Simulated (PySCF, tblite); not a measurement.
C7H15AsO.
SMILES: `CC(C)O[C@@H]1CC[AsH]C1`

Jobs on this species (24 atoms, 98 electrons) with PySCF (density fitting). Hardware: an Arm Neoverse N1 with one thread, shared host. The host was shared with other jobs, so the times are rough.

Task: Rank these jobs by wall time, shortest first.
B. PBE0-D3(BJ)/def2-SVP, grid level 1; geometry optimisation from a GFN2-xTB start shaken at random; 219 basis functions
C. mPW1PW91/pcSseg-1; shieldings, ring-centre shieldings; 252 basis functions
D. PBE0/def2-SVPD; 10 singlets by full TDDFT, 4 Tamm–Dancoff triplets, polarisability, ΔSCF ions; 321 basis functions

Result: C (1.9 min), B (6.2 min), D (14 min).

All jobs:

```
                                                             level and settings                                                                           work  basis functions  SCF cycles  wall time
                                                              mPW1PW91/pcSseg-1                                             shieldings, ring-centre shieldings              252          12    1.9 min
                                                                  PBE0/pcSseg-1                shieldings, ring-centre shieldings, charges and field gradients              252          12    1.9 min
delta-SCF UKS SCAN, pcX-2 on the ionised atom, pcseg-1 elsewhere, spin-free X2C                                                  ΔSCF core ionisation, 8 holes              245         138    5.3 min
                                             PBE0-D3(BJ)/def2-SVP, grid level 1                   geometry optimisation from a GFN2-xTB start shaken at random              219          47    6.2 min
                                                                 PBE0/def2-SVPD  10 singlets by full TDDFT, 4 Tamm–Dancoff triplets, polarisability, ΔSCF ions              321          12     14 min
```
